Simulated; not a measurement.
Results of a calculation; reference values are marked as such.
Isoelectronic series with 28 electrons, all held in the configuration [Ar] 3d10, which need not be the ground one along the series. Level of theory: scalar-relativistic Kohn-Sham, BLYP, spin-polarised, spherical densities, point nucleus (a radial shooting solver on a logarithmic mesh with Libxc functionals). Total energies (hartree) and orbital eigenvalues (eV):

[
 {"ion": "Tm41+", "E (hartree)": "-12482.2360", "3d": "-3262.001", "3p": "-3683.723"},
 {"ion": "Hf44+", "E (hartree)": "-13763.0598", "3d": "-3706.342", "3p": "-4169.262"},
 {"ion": "Re47+", "E (hartree)": "-15117.9978", "3d": "-4178.850", "3p": "-4686.475"},
 {"ion": "Pt50+", "E (hartree)": "-16549.5816", "3d": "-4679.640", "3p": "-5235.847"},
 {"ion": "Tl53+", "E (hartree)": "-18060.6490", "3d": "-5208.831", "3p": "-5817.896"},
 {"ion": "Po56+", "E (hartree)": "-19654.3962", "3d": "-5766.553", "3p": "-6433.174"},
 {"ion": "Fr59+", "E (hartree)": "-21334.4433", "3d": "-6352.945", "3p": "-7082.271"},
 {"ion": "Th62+", "E (hartree)": "-23104.9170", "3d": "-6968.150", "3p": "-7765.809"},
 {"ion": "Np65+", "E (hartree)": "-24970.5572", "3d": "-7612.321", "3p": "-8484.452"},
 {"ion": "Cm68+", "E (hartree)": "-26936.8570", "3d": "-8285.614", "3p": "-9238.900"},
 {"ion": "Es71+", "E (hartree)": "-29010.2484", "3d": "-8988.193", "3p": "-10029.89"},
 {"ion": "No74+", "E (hartree)": "-31198.3547", "3d": "-9720.223", "3p": "-10858.21"},
 {"ion": "Db77+", "E (hartree)": "-33510.3418", "3d": "-10481.87", "3p": "-11724.66"},
 {"ion": "Hs80+", "E (hartree)": "-35957.4199", "3d": "-11273.32", "3p": "-12630.12"},
 {"ion": "Rg83+", "E (hartree)": "-38553.5844", "3d": "-12094.72", "3p": "-13575.48"},
 {"ion": "Fl86+", "E (hartree)": "-41316.7522", "3d": "-12946.23", "3p": "-14561.66"},
 {"ion": "Ts89+", "E (hartree)": "-44270.5897", "3d": "-13828.01", "3p": "-15589.60"}
]

Cost: 17 timed runs behind this took 0.14 to 2.7 s of wall time each (median 0.15 s), on one thread of Arm Neoverse V2. The hosts were shared with other jobs.
